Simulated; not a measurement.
Series AlH2X: vertical IE (eV) at several levels, gas phase, relaxed structures. Core potentials for I in the def2 sets, no spin–orbit coupling. A dash marks a value that wasn't run or was left out as unsound. The structures are stationary points that may keep the symmetry of their start. Correlated methods freeze inner cores and use unrestricted references for open shells. Remarks come from the PBE and PBE0 runs and from stability tests at other levels; not every state was tested. HOMO above LUMO (over both spins in singlets and doublets, within one spin in higher multiplets; at PBE or PBE0), or a gap under 0.15 eV within one spin, warns that the state may not be the lowest or that an electron is smeared out.

```tsv
species	state	geometry	PBE-D4/def2-TZVP	r2SCAN-D4/def2-TZVP	CCSD(T)/def2-TZVPP	remarks
AlH2Cl	singlet to doublet	r2SCAN-D4/def2-TZVP	10.53	10.71	11.31	–
AlH2Br	singlet to doublet	B3LYP-D4/def2-TZVP	10.18	10.38	10.80	–
AlH2I	singlet to doublet	PBE-D4/def2-TZVP	9.58	9.73	9.91	–
AlH2F	singlet to doublet	PBE0-D4/def2-TZVP	11.13	11.26	–	–
AlH2(CN) (CH2AlN)	singlet to doublet	r2SCAN-D4/def2-TZVP	11.14	11.28	12.11	–
AlH2(OH) (AlOH3)	singlet to doublet	r2SCAN-D4/def2-TZVP	10.53	10.67	11.23	–
AlH2(NCO) (CH2AlNO)	singlet to doublet	r2SCAN-D4/def2-TZVP	10.08	10.23	10.87	–
AlH2(CCH) (C2H3Al)	singlet to doublet	PBE-D4/def2-TZVP	9.88	9.96	10.63	–
AlH2(NH2) (AlNH4)	singlet to doublet	r2SCAN-D4/def2-TZVP	9.86	9.93	10.05	gap within one spin near zero at PBE or PBE0 (+1 doublet)
AlH2(NCS) (CH2AlNS)	singlet to doublet	r2SCAN-D4/def2-TZVP	9.22	9.33	9.47	–
AlH2(SiH3) (AlSiH5)	singlet to doublet	r2SCAN-D4/def2-TZVP	9.55	9.63	9.85	–
AlH2Me (CH5Al)	singlet to doublet	PBE-D4/def2-TZVP	–	10.23	10.58	gap within one spin near zero at PBE or PBE0 (+1 doublet), HOMO above LUMO (+1 doublet)
AlH2(OMe) (CH5AlO)	singlet to doublet	r2SCAN-D4/def2-TZVP	9.40	9.54	10.28	–
```

Problem. Estimate the column for PBE0-D4/def2-TZVP.

Solution. AlH2Cl 10.90; AlH2Br 10.52; AlH2I 9.82; AlH2F 11.44; AlH2(CN) (CH2AlN) 11.51; AlH2(OH) (AlOH3) 10.88; AlH2(NCO) (CH2AlNO) 10.47; AlH2(CCH) (C2H3Al) 10.16; AlH2(NH2) (AlNH4) 10.02; AlH2(NCS) (CH2AlNS) 9.44; AlH2(SiH3) (AlSiH5) 9.71; AlH2Me (CH5Al) 10.35; AlH2(OMe) (CH5AlO) 9.78.

Over the 11 species that have every level, the mean is 10.00 at PBE-D4/def2-TZVP, 10.13 at r2SCAN-D4/def2-TZVP, 10.29 at PBE0-D4/def2-TZVP, 10.59 at CCSD(T)/def2-TZVPP. The mean absolute difference from CCSD(T)/def2-TZVPP, which is a yardstick and not exact, is 0.60 for PBE-D4/def2-TZVP, 0.47 for r2SCAN-D4/def2-TZVP, 0.30 for PBE0-D4/def2-TZVP (levels in sets of like size).

Run times: 152 timed runs behind this (inputs of 4 to 8 atoms) took 0.2 to 62 s of wall time each (median 1.4 s), on 2 to 4 threads of various AMD EPYC, Arm Neoverse and Intel Xeon processors, plus one NVIDIA H100 GPU for 2 of the runs. For example: PBE-D4/def2-TZVP single point (37 runs, 4 to 8 atoms), 0.2 to 4.3 s each on 2 to 4 threads; PBE0-D4/def2-TZVP relaxation (4 atoms), 1.2 s on 4 threads; B3LYP-D4/def2-TZVP relaxation (4 atoms), 3.2 s on 4 threads; r2SCAN-D4/def2-TZVP relaxation (8 runs, 4 to 8 atoms), 2.1 to 8 s each on 2 to 4 threads. The times give a sense of scale, and aren't a controlled comparison. The hosts and some GPUs were shared, so the times are rough. The program was a development build.
